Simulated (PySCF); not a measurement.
PySCF job for CrO2, SMILES [O]=[Cr]=[O] (connectivity only; charge and spin as stated), neutral, multiplicity 3, PBE/def2-TZVPD. Geometry: PBE0-D3(BJ)/def2-TZVP. The spin state was assumed, not searched.

```python
import numpy as np
from pyscf import gto, scf, dft, lo
from pyscf.data import radii
from pyscf.prop.polarizability import uks as pol

mol = gto.M(
    atom='''
    Cr    0.00000000    0.00000000    0.25333112
    O     0.00000000   -1.45409453   -0.37999667
    O     0.00000000    1.45409452   -0.37999668
    ''',
    basis='def2-TZVPD',
    charge=0,
    spin=2,
    max_memory=1600,
    verbose=4,
)
mf = dft.UKS(mol, xc='pbe').density_fit(auxbasis='def2-universal-jkfit')
mf.grids.level = 3
mf.conv_tol = 1e-10
mf.max_cycle = 100
mf.kernel()
fine, coarse = mf.grids, dft.Grids(mol).set(level=1).build(with_non0tab=True)
for _ in range(3):  # follow internal instabilities
    mf.grids = coarse
    mo, _, stable, _ = mf.stability(return_status=True, nroots=4)
    mf.grids = fine
    if stable:
        break
    mf.kernel(mf.make_rdm1(mo, mf.mo_occ))
mf.analyze()

# [left out here: the lines that compute and print the populations, bond orders and multipoles]
```

Output:

```
PySCF version 2.14.0

[INPUT] verbose = 4
[INPUT] num. atoms = 3
[INPUT] num. electrons = 40
[INPUT] charge = 0
[INPUT] spin (= nelec alpha-beta = 2S) = 2
[INPUT] symmetry False subgroup None
[INPUT] Mole.unit = angstrom
[INPUT] Symbol           X                Y                Z      unit          X                Y                Z       unit  Magmom
[INPUT]  1 Cr     0.000000000000   0.000000000000   0.253331120000 AA    0.000000000000   0.000000000000   0.478726435629 Bohr   0.0
[INPUT]  2 O      0.000000000000  -1.454094530000  -0.379996670000 AA    0.000000000000  -2.747840420928  -0.718089634547 Bohr   0.0
[INPUT]  3 O      0.000000000000   1.454094520000  -0.379996680000 AA    0.000000000000   2.747840402031  -0.718089653444 Bohr   0.0

nuclear repulsion = 139.766600312566
number of shells = 44
number of NR pGTOs = 205
number of NR cGTOs = 128
basis = def2-TZVPD
ecp = {}


[settings echo left out]
init E= -1194.58077573556
  alpha nocc = 21  HOMO = -0.338177421088701  LUMO = -0.290565526509282
  beta  nocc = 19  HOMO = -0.444872156361429  LUMO = -0.338311899180271

WARN: HOMO -0.338177421088701 >= LUMO -0.338311899180271

cycle= 1 E= -1194.45664798038  delta_E= 0.124  |g|= 0.688  |ddm|= 1.91
  alpha nocc = 21  HOMO = -0.0845224414749088  LUMO = -0.0313556430512211
  beta  nocc = 19  HOMO = -0.104898286070578  LUMO = -0.0803696460723688
  HOMO = -0.0845224414749  LUMO = -0.0803696460724  gap/eV = 0.11300
cycle= 2 E= -1192.47295781944  delta_E= 1.98  |g|=    2  |ddm|=  1.8
  alpha nocc = 21  HOMO = -0.115021984939949  LUMO = -0.042159207178473
  beta  nocc = 19  HOMO = -0.293038857352717  LUMO = -0.0991675373380758
  HOMO = -0.11502198494  LUMO = -0.0991675373381  gap/eV = 0.43142
cycle= 3 E= -1193.81246047357  delta_E= -1.34  |g|=  1.5  |ddm|= 1.72
  alpha nocc = 21  HOMO = -0.245475757232339  LUMO = -0.163509180396285
  beta  nocc = 19  HOMO = -0.311887227460904  LUMO = -0.176526676737691
  HOMO = -0.245475757232  LUMO = -0.176526676738  gap/eV = 1.87620
cycle= 4 E= -1194.62494939444  delta_E= -0.812  |g|= 0.167  |ddm|= 0.849
  alpha nocc = 21  HOMO = -0.220461539731172  LUMO = -0.139620258972258
  beta  nocc = 19  HOMO = -0.268183267084173  LUMO = -0.15110323626988
  HOMO = -0.220461539731  LUMO = -0.15110323627  gap/eV = 1.88734
cycle= 5 E= -1194.63738472522  delta_E= -0.0124  |g|= 0.0543  |ddm|= 0.182
  alpha nocc = 21  HOMO = -0.214564446653509  LUMO = -0.132783965247679
  beta  nocc = 19  HOMO = -0.261491078209894  LUMO = -0.14533963900434
  HOMO = -0.214564446654  LUMO = -0.145339639004  gap/eV = 1.88370
cycle= 6 E= -1194.63837636575  delta_E= -0.000992  |g|= 0.0163  |ddm|= 0.0403
  alpha nocc = 21  HOMO = -0.21590250449677  LUMO = -0.134144942635547
  beta  nocc = 19  HOMO = -0.264092231215256  LUMO = -0.14642878263821
  HOMO = -0.215902504497  LUMO = -0.146428782638  gap/eV = 1.89048
cycle= 7 E= -1194.638464205  delta_E= -8.78e-05  |g|= 0.00632  |ddm|= 0.00904
  alpha nocc = 21  HOMO = -0.216253422034985  LUMO = -0.13425280826332
  beta  nocc = 19  HOMO = -0.2646275535964  LUMO = -0.146385033849949
  HOMO = -0.216253422035  LUMO = -0.14638503385  gap/eV = 1.90122
cycle= 8 E= -1194.6384737163  delta_E= -9.51e-06  |g|= 0.00419  |ddm|= 0.00337
  alpha nocc = 21  HOMO = -0.21618279465263  LUMO = -0.133924079503547
  beta  nocc = 19  HOMO = -0.264770881621913  LUMO = -0.146096142785226
  HOMO = -0.216182794653  LUMO = -0.146096142785  gap/eV = 1.90715
cycle= 9 E= -1194.63848008703  delta_E= -6.37e-06  |g|= 0.000656  |ddm|= 0.00265
  alpha nocc = 21  HOMO = -0.21617340709836  LUMO = -0.133865972605492
  beta  nocc = 19  HOMO = -0.264773061807264  LUMO = -0.146103023095404
  HOMO = -0.216173407098  LUMO = -0.146103023095  gap/eV = 1.90671
cycle= 10 E= -1194.63847998658  delta_E= 1e-07  |g|= 0.000793  |ddm|= 0.000531
  alpha nocc = 21  HOMO = -0.216167064944966  LUMO = -0.133853372341747
  beta  nocc = 19  HOMO = -0.264769811506325  LUMO = -0.146097837311277
  HOMO = -0.216167064945  LUMO = -0.146097837311  gap/eV = 1.90668
cycle= 11 E= -1194.63848007581  delta_E= -8.92e-08  |g|= 0.000623  |ddm|= 0.000575
  alpha nocc = 21  HOMO = -0.216134631439745  LUMO = -0.133797835135154
  beta  nocc = 19  HOMO = -0.264757304644202  LUMO = -0.146068549990831
  HOMO = -0.21613463144  LUMO = -0.146068549991  gap/eV = 1.90660
cycle= 12 E= -1194.63848020847  delta_E= -1.33e-07  |g|= 0.000108  |ddm|= 0.000367
  alpha nocc = 21  HOMO = -0.216129783174675  LUMO = -0.133801425138859
  beta  nocc = 19  HOMO = -0.264746017693925  LUMO = -0.146072358977799
  HOMO = -0.216129783175  LUMO = -0.146072358978  gap/eV = 1.90636
cycle= 13 E= -1194.63848021549  delta_E= -7.02e-09  |g|= 3.84e-05  |ddm|= 0.000121
  alpha nocc = 21  HOMO = -0.216128731641899  LUMO = -0.133803688432458
  beta  nocc = 19  HOMO = -0.264742101990739  LUMO = -0.146075020360774
  HOMO = -0.216128731642  LUMO = -0.146075020361  gap/eV = 1.90626
cycle= 14 E= -1194.63848021621  delta_E= -7.2e-10  |g|= 2.89e-06  |ddm|= 4.01e-05
[...]
spin_pop of  1 O 4f+1      0.00000
spin_pop of  1 O 4f+2     -0.00000
spin_pop of  1 O 4f+3      0.00000
spin_pop of  2 O 1s        0.00000
spin_pop of  2 O 2s        0.00071
spin_pop of  2 O 3s        0.00037
spin_pop of  2 O 4s        0.00003
spin_pop of  2 O 5s        0.00014
spin_pop of  2 O 6s        0.00005
spin_pop of  2 O 2px      -0.02538
spin_pop of  2 O 2py      -0.01761
spin_pop of  2 O 2pz      -0.04739
spin_pop of  2 O 3px       0.00645
spin_pop of  2 O 3py       0.00180
spin_pop of  2 O 3pz       0.00060
spin_pop of  2 O 4px       0.00069
spin_pop of  2 O 4py       0.00012
spin_pop of  2 O 4pz       0.00009
spin_pop of  2 O 5px      -0.00001
spin_pop of  2 O 5py       0.00009
spin_pop of  2 O 5pz       0.00002
spin_pop of  2 O 3dxy      0.00015
spin_pop of  2 O 3dyz     -0.00007
spin_pop of  2 O 3dz^2     0.00004
spin_pop of  2 O 3dxz      0.00016
spin_pop of  2 O 3dx2-y2   -0.00004
spin_pop of  2 O 4dxy      0.00081
spin_pop of  2 O 4dyz     -0.00002
spin_pop of  2 O 4dz^2     0.00009
spin_pop of  2 O 4dxz      0.00021
spin_pop of  2 O 4dx2-y2    0.00008
spin_pop of  2 O 5dxy      0.00097
spin_pop of  2 O 5dyz     -0.00000
spin_pop of  2 O 5dz^2     0.00007
spin_pop of  2 O 5dxz      0.00022
spin_pop of  2 O 5dx2-y2    0.00007
spin_pop of  2 O 4f-3     -0.00000
spin_pop of  2 O 4f-2      0.00000
spin_pop of  2 O 4f-1     -0.00000
spin_pop of  2 O 4f+0      0.00000
spin_pop of  2 O 4f+1      0.00000
spin_pop of  2 O 4f+2     -0.00000
spin_pop of  2 O 4f+3      0.00000
 ** Mulliken Spin Density (per atom)  **
spin density of  0 Cr =      2.15300
spin density of  1 O =     -0.07650
spin density of  2 O =     -0.07650
 ** Mulliken pop alpha/beta on meta-lowdin orthogonal AOs **
 ** Mulliken pop       alpha | beta **
pop of  0 Cr 1s        1.00000 | 1.00000
pop of  0 Cr 2s        0.99989 | 0.99990
pop of  0 Cr 3s        0.99990 | 0.99989
pop of  0 Cr 4s        0.13812 | 0.07533
pop of  0 Cr 5s        0.00151 | 0.00045
pop of  0 Cr 6s        0.00041 | 0.00007
pop of  0 Cr 2px       0.99998 | 0.99998
pop of  0 Cr 2py       0.99998 | 0.99998
pop of  0 Cr 2pz       0.99998 | 0.99998
pop of  0 Cr 3px       0.99989 | 0.99981
pop of  0 Cr 3py       0.99930 | 0.99924
pop of  0 Cr 3pz       0.99974 | 0.99971
pop of  0 Cr 4px       0.02072 | 0.00447
pop of  0 Cr 4py       0.00242 | 0.00188
pop of  0 Cr 4pz       0.00308 | 0.00222
pop of  0 Cr 5px       0.00025 | 0.00021
pop of  0 Cr 5py       0.00075 | 0.00073
pop of  0 Cr 5pz       0.00031 | 0.00022
pop of  0 Cr 6px       0.00028 | 0.00015
pop of  0 Cr 6py       0.00007 | 0.00006
pop of  0 Cr 6pz       0.00014 | 0.00014
pop of  0 Cr 3dxy      0.45448 | 0.34313
pop of  0 Cr 3dyz      0.48052 | 0.39420
pop of  0 Cr 3dz^2     0.71631 | 0.17949
pop of  0 Cr 3dxz      0.98615 | 0.08349
pop of  0 Cr 3dx2-y2    0.68265 | 0.25302
pop of  0 Cr 4dxy      0.00001 | 0.00000
pop of  0 Cr 4dyz      0.00330 | 0.00256
pop of  0 Cr 4dz^2     0.00054 | 0.00027
pop of  0 Cr 4dxz      0.00032 | 0.00003
pop of  0 Cr 4dx2-y2    0.00310 | 0.00173
pop of  0 Cr 5dxy      0.00004 | 0.00001
pop of  0 Cr 5dyz      0.00045 | 0.00038
pop of  0 Cr 5dz^2     0.00021 | 0.00011
pop of  0 Cr 5dxz      0.00061 | 0.00002
pop of  0 Cr 5dx2-y2    0.00067 | 0.00029
pop of  0 Cr 6dxy      0.00016 | 0.00010
pop of  0 Cr 6dyz      0.00016 | 0.00013
pop of  0 Cr 6dz^2     0.00009 | 0.00006
pop of  0 Cr 6dxz      0.00002 | 0.00000
pop of  0 Cr 6dx2-y2    0.00012 | 0.00007
pop of  0 Cr 4f-3      0.00015 | 0.00019
pop of  0 Cr 4f-2      0.00006 | 0.00008
pop of  0 Cr 4f-1      0.00022 | 0.00022
pop of  0 Cr 4f+0      0.00010 | 0.00008
pop of  0 Cr 4f+1      0.00002 | 0.00000
pop of  0 Cr 4f+2      0.00017 | 0.00020
pop of  0 Cr 4f+3      0.00021 | 0.00027
pop of  1 O 1s        0.99997 | 0.99997
pop of  1 O 2s        0.93966 | 0.93895
pop of  1 O 3s        0.00223 | 0.00186
pop of  1 O 4s        0.00006 | 0.00004
pop of  1 O 5s        0.00028 | 0.00015
pop of  1 O 6s        0.00011 | 0.00006
pop of  1 O 2px       0.75395 | 0.77933
pop of  1 O 2py       0.74179 | 0.75940
pop of  1 O 2pz       0.78862 | 0.83602
pop of  1 O 3px       0.00858 | 0.00213
pop of  1 O 3py       0.00256 | 0.00076
pop of  1 O 3pz       0.00240 | 0.00180
pop of  1 O 4px       0.00075 | 0.00006
pop of  1 O 4py       0.00043 | 0.00032
pop of  1 O 4pz       0.00024 | 0.00015
pop of  1 O 5px       0.00002 | 0.00002
pop of  1 O 5py       0.00020 | 0.00011
pop of  1 O 5pz       0.00016 | 0.00015
pop of  1 O 3dxy      0.00148 | 0.00133
pop of  1 O 3dyz      0.00111 | 0.00118
pop of  1 O 3dz^2     0.00086 | 0.00082
pop of  1 O 3dxz      0.00051 | 0.00035
pop of  1 O 3dx2-y2    0.00085 | 0.00089
pop of  1 O 4dxy      0.00120 | 0.00039
pop of  1 O 4dyz      0.00017 | 0.00020
pop of  1 O 4dz^2     0.00036 | 0.00027
pop of  1 O 4dxz      0.00039 | 0.00018
pop of  1 O 4dx2-y2    0.00021 | 0.00014
pop of  1 O 5dxy      0.00116 | 0.00019
pop of  1 O 5dyz      0.00014 | 0.00014
pop of  1 O 5dz^2     0.00017 | 0.00010
pop of  1 O 5dxz      0.00033 | 0.00011
pop of  1 O 5dx2-y2    0.00013 | 0.00006
pop of  1 O 4f-3      0.00002 | 0.00002
pop of  1 O 4f-2      0.00001 | 0.00001
pop of  1 O 4f-1      0.00002 | 0.00002
pop of  1 O 4f+0      0.00001 | 0.00001
pop of  1 O 4f+1      0.00000 | 0.00000
pop of  1 O 4f+2      0.00002 | 0.00002
pop of  1 O 4f+3      0.00002 | 0.00002
pop of  2 O 1s        0.99997 | 0.99997
pop of  2 O 2s        0.93966 | 0.93895
pop of  2 O 3s        0.00223 | 0.00186
pop of  2 O 4s        0.00006 | 0.00004
pop of  2 O 5s        0.00028 | 0.00015
pop of  2 O 6s        0.00011 | 0.00006
pop of  2 O 2px       0.75395 | 0.77933
pop of  2 O 2py       0.74179 | 0.75940
pop of  2 O 2pz       0.78862 | 0.83602
pop of  2 O 3px       0.00858 | 0.00213
pop of  2 O 3py       0.00256 | 0.00076
pop of  2 O 3pz       0.00240 | 0.00180
pop of  2 O 4px       0.00075 | 0.00006
pop of  2 O 4py       0.00043 | 0.00032
pop of  2 O 4pz       0.00024 | 0.00015
pop of  2 O 5px       0.00002 | 0.00002
pop of  2 O 5py       0.00020 | 0.00011
pop of  2 O 5pz       0.00016 | 0.00015
pop of  2 O 3dxy      0.00148 | 0.00133
pop of  2 O 3dyz      0.00111 | 0.00118
pop of  2 O 3dz^2     0.00086 | 0.00082
pop of  2 O 3dxz      0.00051 | 0.00035
pop of  2 O 3dx2-y2    0.00085 | 0.00089
pop of  2 O 4dxy      0.00120 | 0.00039
pop of  2 O 4dyz      0.00017 | 0.00020
pop of  2 O 4dz^2     0.00036 | 0.00027
pop of  2 O 4dxz      0.00039 | 0.00018
pop of  2 O 4dx2-y2    0.00021 | 0.00014
pop of  2 O 5dxy      0.00116 | 0.00019
pop of  2 O 5dyz      0.00014 | 0.00014
pop of  2 O 5dz^2     0.00017 | 0.00010
pop of  2 O 5dxz      0.00033 | 0.00011
pop of  2 O 5dx2-y2    0.00013 | 0.00006
pop of  2 O 4f-3      0.00002 | 0.00002
pop of  2 O 4f-2      0.00001 | 0.00001
pop of  2 O 4f-1      0.00002 | 0.00002
pop of  2 O 4f+0      0.00001 | 0.00001
pop of  2 O 4f+1      0.00000 | 0.00000
pop of  2 O 4f+2      0.00002 | 0.00002
pop of  2 O 4f+3      0.00002 | 0.00002
In total            21.00000 | 19.00000
 [note: PySCF takes these on meta-Lowdin orbitals]
 ** Mulliken atomic charges   ( Nelec_alpha | Nelec_beta ) **
charge of  0Cr =      1.15786  (    12.49757     10.34457 )
charge of  1O =     -0.57893  (     4.25121      4.32771 )
charge of  2O =     -0.57893  (     4.25121      4.32771 )
Dipole moment(X, Y, Z, Debye): -0.00000,  0.00000,  3.89174
Mulliken charges [ 1.4806 -0.7403 -0.7403] spin [ 2.1768 -0.0884 -0.0884]
lowdin charges [ 0.8313 -0.4157 -0.4157] spin [ 2.1123 -0.0562 -0.0562]
meta_lowdin charges [ 1.1579 -0.5789 -0.5789] spin [ 2.153  -0.0765 -0.0765]
bond order Cr1-O2: Mayer 1.589, Wiberg (Lowdin) 2.780
bond order Cr1-O3: Mayer 1.589, Wiberg (Lowdin) 2.780
bond order O2-O3: Mayer 0.509, Wiberg (Lowdin) 0.472
dipole / D [-0.      0.      3.8917] traceless quadrupole (Buckingham) / D A [[  4.1195  -0.      -0.    ]
 [ -0.     -10.4279  -0.    ]
 [ -0.      -0.       6.3084]]
ESP charges [ 1.1698 -0.5849 -0.5849]
Isotropic polarizability 39.4647838209
Polarizability anisotropy 26.6660436069
```

The run converged.
